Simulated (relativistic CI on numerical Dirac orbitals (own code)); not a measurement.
## Pa³⁺: 5d photoemission

Computed with this model: Dirac-Coulomb-Breit CI, orbitals from a KLI potential per configuration, QED by a radiative potential, valence Slater integrals scaled by 0.8, multiplet model of photoemission in the sudden approximation; configurations [Rn] 5f2 → [Xe] 4f14 5d9 5f2 6s2 6p6; 80 K; Lorentzian 1.12 eV and Gaussian 0.6 eV FWHM. Energies are those of the free ion, without screening or charge transfer. The energies are binding energies and can lie tens of eV above those of solids. S is read from ⟨S²⟩ = S(S + 1).

free ion: ground-state S = 0.94, centroid 124.57 eV. Peaks (eV, height): 120.8 (100), 124.6 (17), 127.8 (46), 128.8 (43), 137.6 (15), 142.8 (8).

Strongest unbroadened transitions for free ion:

```tsv
Energy (eV)	Relative strength
118.90	24.4
118.98	22.9
119.38	11.5
119.98	19.1
120.53	100.0
120.65	30.3
120.67	14.1
121.18	9.6
121.24	61.1
121.60	10.9
121.95	16.7
122.44	22.0
125.98	14.8
127.61	80.0
128.71	16.5
129.10	52.4
137.63	32.1
142.78	16.8
```
